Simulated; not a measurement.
C₂H₆BN, SMILES `[BH3-][N+]#CC`. Total charge 0; spin multiplicity 1.

```xyz
10

B    -1.369    1.096    1.124
N    -0.360    0.287    0.295
C     0.390   -0.314   -0.322
C     1.340   -1.073   -1.100
H    -2.253    1.405    0.355
H    -1.745    0.351    2.001
H    -0.755    2.051    1.546
H     2.231   -0.471   -1.286
H     1.626   -1.976   -0.558
H     0.895   -1.356   -2.055
```

**Question.** What are the harmonic wavenumbers in cm⁻¹ at PBE0-D4/def2-TZVP (finite differences of forces, unscaled)? (Estimate.)

**Answer.** The calculation gave: 34, 174, 174, 425, 425, 605, 907, 907, 1023, 1047, 1047, 1145, 1146, 1147, 1401, 1457, 1457, 2438, 2464, 2509, 2509, 3066, 3149, 3149.

**Question.** Is this a minimum?

**Answer.** Yes, all 24 modes are real.

**Question.** Give the ideal-gas thermochemistry at 298.15 K and 1 bar (rigid rotor, harmonic oscillator; point group C3, symmetry number 3).

**Answer.** Zero-point energy 202.2 kJ/mol; H(298) − E = 220.2 kJ/mol; entropy 303.4 J/(mol·K), of which translation 158.8, rotation 89.0, vibration 55.6; G(298) − E = 129.8 kJ/mol. Modes under 100 cm⁻¹ are hindered rotations or soft bends, so the harmonic entropy is rough.

Wall-clock times of runs on this molecule (10 atoms): PBE0-D4/def2-TZVP relaxation, 64 s; PBE0-D4/def2-TZVP vibrational analysis, 3.8 min. They ran on 2 threads (processor not recorded). The program was a development build.
